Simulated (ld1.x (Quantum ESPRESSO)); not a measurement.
Transferability test, TM potential for dysprosium

dysprosium, norm-conserving Troullier–Martins (Kleinman–Bylander form), made with ld1.x (Quantum ESPRESSO) 7.5 (PBE, fully relativistic). Core [Xe], reference 4f10 5d0 6s1.5 6p0 (charge +0.5). Waves: 6s (bound): rc 2.60 bohr; 6p (bound, empty): rc 3.80 bohr; 4f (bound): rc 1.45 bohr; 5d (bound, empty): rc 2.20 bohr. Local part: the d channel. Core correction: none.

Open shells are filled in proportion to 2j + 1 (rel_dist='average').

Energies are relative to the spin-unpolarised reference configuration 4f10 5d0 6s1.5 6p0; without spin polarisation the order of configurations can differ from experiment. The d channel is local and has no spin–orbit splitting in the pseudo-atom.

```
valence configuration  charge  ΔE all-electron (eV)  error AE − PS (meV)
     4f10 5d0 6s2 6p0       0                -2.482                 +2.0
     4f10 5d0 6s1 6p0      +1                 3.757                 +9.9
     4f10 5d0 6s0 6p0      +2                15.425                 +273
      4f8 5d0 6s0 6p0      +4                85.587                -5156
      4f9 5d1 6s1 6p0      +1                 8.670                 -638
      4f9 5d0 6s0 6p0      +3                41.003                 -866
     4f10 5d1 6s0 6p0      +1                 5.901                  +94
```

Levels in the configuration 4f9 5d0 6s0 6p0:

| level | all-electron (eV) | pseudo (eV) |
| --- | --- | --- |
| 4f j=5/2 | -35.170 | -37.753 |
| 4f j=7/2 | -34.223 | -36.786 |

These tests converged, but a pseudo level misses the all-electron one widely, so the file describes the atom poorly there or has found another state: 4f10 5d0 6s0 6p0: empty 6p by 2.8 eV; 4f8 5d0 6s0 6p0: 4f by 6.1 eV (a node warning on the way); 4f9 5d0 6s0 6p0: 4f by 2.6 eV.

Note: ghost states, extra bound levels that the all-electron valence spectrum of the same l lacks: s at -25.6 eV, p3/2 at -6.1 eV. A true bound ghost makes a file unfit for plane-wave use.

Cost: the run behind this took 3.6 s (wall time) on one thread (processor not recorded).
